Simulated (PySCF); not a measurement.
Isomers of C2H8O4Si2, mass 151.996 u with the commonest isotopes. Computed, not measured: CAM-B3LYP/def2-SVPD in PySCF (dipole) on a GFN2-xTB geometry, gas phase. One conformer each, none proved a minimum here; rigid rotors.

Question: Order these by rotational constant A, largest first.
A. `[OH:1][SiH2:2][O:3][SiH:4]1[O:5][CH2:6][CH2:7][O:8]1` with H–O1–Si2–O3 -31°, O1–Si2–O3–Si4 -31°, Si2–O3–Si4–O5 -178°, O3–Si4–O5–C6 -139°, Si4–O5–C6–C7 25°, O5–C6–C7–O8 -19°, C6–C7–O8–Si4 5°
B. `[OH:1][Si:2]1([O:3][SiH3:4])[O:5][CH2:6][CH2:7][O:8]1` with H–O1–Si2–O3 -6°, O1–Si2–O3–Si4 -177°, O1–Si2–O5–C6 124°, Si2–O5–C6–C7 -16°, O5–C6–C7–O8 23°, C6–C7–O8–Si2 -20°
C. `[OH:1][Si@@H:2]1[O:3][CH2:4][C@@H:5]([O:6][SiH3:7])[O:8]1` with H–O1–Si2–O3 55°, C4–C5–O6–Si7 143°, O1–Si2–O3–C4 -135°, Si2–O3–C4–C5 6°, O3–C4–C5–O6 -114°, C4–C5–O8–Si2 -20°
D. `[O:1]=[CH:2][O:3][C@H:4]([SiH3:5])[SiH:6]([OH:7])[OH:8]` with O1–C2–O3–C4 -3°, C2–O3–C4–Si5 -164°, O3–C4–Si6–O7 88°, C4–Si6–O7–H -159°, C4–Si6–O8–H -48°
E. `[O:1]=[CH:2][O:3][Si:4]([OH:5])([OH:6])[CH2:7][SiH3:8]` with O1–C2–O3–Si4 -2°, C2–O3–Si4–O5 165°, O3–Si4–O5–H -70°, O3–Si4–O6–H -52°, O3–Si4–C7–Si8 -52°

Answer: A (3834 MHz), C (2842 MHz), B (2247 MHz), E (1819 MHz), D (1633 MHz).

Question: Order these by radius of gyration √(Σ m r²/M), smallest first.
A. `[OH:1][Si@@H:2]1[O:3][CH2:4][C@H:5]([O:6][SiH3:7])[O:8]1` with H–O1–Si2–O3 51°, C4–C5–O6–Si7 -82°, O1–Si2–O3–C4 -138°, Si2–O3–C4–C5 22°, O3–C4–C5–O6 101°, C4–C5–O8–Si2 11°
B. `[OH:1][SiH2:2][O:3][SiH:4]1[O:5][CH2:6][CH2:7][O:8]1` with H–O1–Si2–O3 -31°, O1–Si2–O3–Si4 -31°, Si2–O3–Si4–O5 -178°, O3–Si4–O5–C6 -139°, Si4–O5–C6–C7 25°, O5–C6–C7–O8 -19°, C6–C7–O8–Si4 5°
C. `[O:1]=[CH:2][O:3][C@H:4]([SiH3:5])[SiH:6]([OH:7])[OH:8]` with O1–C2–O3–C4 -3°, C2–O3–C4–Si5 -164°, O3–C4–Si6–O7 88°, C4–Si6–O7–H -159°, C4–Si6–O8–H -48°
D. `[OH:1][Si:2]1([O:3][SiH3:4])[O:5][CH2:6][CH2:7][O:8]1` with H–O1–Si2–O3 -6°, O1–Si2–O3–Si4 -177°, O1–Si2–O5–C6 124°, Si2–O5–C6–C7 -16°, O5–C6–C7–O8 23°, C6–C7–O8–Si2 -20°

Answer: A (1.932 Å), D (2.007 Å), C (2.072 Å), B (2.175 Å).

Question: Order these by rotational constant C, largest first.
A. `[O:1]=[CH:2][O:3][C@H:4]([SiH3:5])[SiH:6]([OH:7])[OH:8]` with O1–C2–O3–C4 -3°, C2–O3–C4–Si5 -164°, O3–C4–Si6–O7 88°, C4–Si6–O7–H -159°, C4–Si6–O8–H -48°
B. `[O:1]=[CH:2][O:3][Si:4]([OH:5])([OH:6])[CH2:7][SiH3:8]` with O1–C2–O3–Si4 -2°, C2–O3–Si4–O5 165°, O3–Si4–O5–H -70°, O3–Si4–O6–H -52°, O3–Si4–C7–Si8 -52°
C. `[OH:1][Si:2]1([O:3][SiH3:4])[O:5][CH2:6][CH2:7][O:8]1` with H–O1–Si2–O3 -6°, O1–Si2–O3–Si4 -177°, O1–Si2–O5–C6 124°, Si2–O5–C6–C7 -16°, O5–C6–C7–O8 23°, C6–C7–O8–Si2 -20°
D. `[OH:1][Si@@H:2]1[O:3][CH2:4][C@H:5]([O:6][SiH3:7])[O:8]1` with H–O1–Si2–O3 51°, C4–C5–O6–Si7 -82°, O1–Si2–O3–C4 -138°, Si2–O3–C4–C5 22°, O3–C4–C5–O6 101°, C4–C5–O8–Si2 11°
E. `[OH:1][SiH2:2][O:3][SiH:4]1[O:5][CH2:6][CH2:7][O:8]1` with H–O1–Si2–O3 -31°, O1–Si2–O3–Si4 -31°, Si2–O3–Si4–O5 -178°, O3–Si4–O5–C6 -139°, Si4–O5–C6–C7 25°, O5–C6–C7–O8 -19°, C6–C7–O8–Si4 5°

Answer: D (1002 MHz), C (932.7 MHz), B (865.0 MHz), A (819.8 MHz), E (725.7 MHz).

```
                      SMILES  point group  Ia (u·Å²)  Ib (u·Å²)  Ic (u·Å²)      κ  μa (D)  μb (D)  μc (D)
  O=CO[C@H]([SiH3])[SiH](O)O           C1     309.54     379.11     616.49   0.26    0.68    0.09    0.26
         O[SiH2]O[SiH]1OCCO1           C1     131.83     610.04     696.38  -0.93    1.75    0.99    0.35
       O=CO[Si](O)(O)C[SiH3]           C1     277.81     460.48     584.26  -0.51    0.04    0.18    0.89
O[Si@@H]1OC[C@@H](O[SiH3])O1           C1     177.83     510.25     617.06  -0.83    0.20    0.57    1.45
        O[Si]1(O[SiH3])OCCO1           C1     224.94     457.57     541.83  -0.74    0.41    1.22    0.08
 O[Si@@H]1OC[C@H](O[SiH3])O1           C1     225.75     405.20     504.22  -0.60    0.62    0.36    0.62
```

Cost: 6 timed runs behind this (TDDFT CAM-B3LYP/def2-SVPD; inputs of 16 atoms) took 2.1 to 2.2 min of wall time each (median 2.2 min), on one thread of Arm Neoverse N1. The hosts were shared with other jobs, which can slow a run.
